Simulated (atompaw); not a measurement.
Building the PAW (atompaw) potential for radium (LDA (PW92), scalar-relativistic).

```
Element                 : radium
Generator               : atompaw 4.2.0.5
Type                    : PAW
Functional              : LDA (PW92)
Relativity              : scalar-relativistic
Frozen core             : [Xe] 4f14 5d10
Valence charge          : 10
Reference configuration : 6s2 6p6 6d0 7s2 7p0
Partial waves           : 6s (bound); 7s (bound); 6p (bound); 7p (bound, empty); 6d (bound, empty); 6d channel at 1 Ry
Local potential         : troulliermartins scheme with l = 3 at 0 Ry, radius 2.15 bohr
Core correction         : smooth core density matched at 1.65 bohr
Augmentation charge     : sinc compensation charge, radius 2.80 bohr; PAW radius 3.00 bohr; waves and projectors: bloechl
```

(1) Estimate the cutoffs (Ry, on a coarse ladder) from which the occupation-weighted sum of valence levels, in a spherical-Bessel basis at the reference potential, stays within 10 and 1 mRy of its value at 400 Ry.

(2) What does a ghost test show?

(3) Is the overlap operator S = 1 + Σ q|β⟩⟨β| positive definite (Bessel basis up to 400 Ry)?

Results:

(1) 70 Ry and 90 Ry.

(2) Ghost states, extra bound levels that the all-electron valence spectrum of the same l lacks: s at -145.2 eV, p at -9.9 eV, d at -1.03 eV. A true bound ghost makes a file unfit for plane-wave use.

(3) Barely: its lowest eigenvalue is 0.004 (s channel).

The atompaw run behind this took 9.7 s of wall time on one thread (processor not recorded).
